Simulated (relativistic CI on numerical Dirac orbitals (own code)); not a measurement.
## Inner-shell lines of I²⁵⁺

Calculated at this level of theory: Dirac-Coulomb-Breit CI, orbitals from a KLI potential per configuration, model QED (radiative potential, 1s self-energy scaled to tabulated hydrogen-like ionisation energies), valence Slater integrals scaled by 0.85 (own radial code, finite nucleus).

CI space (outside the closed core 1s2 2s2 3s2 3p6 3d10): 2p6, 2p5 4s, 2p5 4d. Levels of other configurations are missing.

The table holds the strongest lines. The upper levels have an inner-shell vacancy. Auger decay, open to those above the ionisation limit, is not computed, and radiative decays to configurations outside the model are missing too. Absolute energies can be off by a few tenths of a per cent, so close lines can change order. LS names give the leading component, which can be well under half, for lower levels too. Brackets number the levels in order of energy.

| λ (Å) | Upper | Lower | A (s⁻¹) | gA (s⁻¹) |
| --- | --- | --- | --- | --- |
| 2.73344 | 2p5 4s 1P°_1 [3] | 2p6 1S_0 [1] | 5.33e+12 | 1.60e+13 |
| 2.64644 | 2p5 4d 3P°_1 [5] | 2p6 1S_0 [1] | 2.59e+11 | 7.78e+11 |
| 2.64168 | 2p5 4d 1P°_1 [11] | 2p6 1S_0 [1] | 1.12e+14 | 3.35e+14 |
| 2.56603 | 2p5 4s 3P°_1 [13] | 2p6 1S_0 [1] | 1.88e+12 | 5.64e+12 |
| 2.48741 | 2p5 4d 3D°_1 [15] | 2p6 1S_0 [1] | 6.30e+13 | 1.89e+14 |

The calculation behind this took 0.11 s of wall time on one thread (processor not recorded).
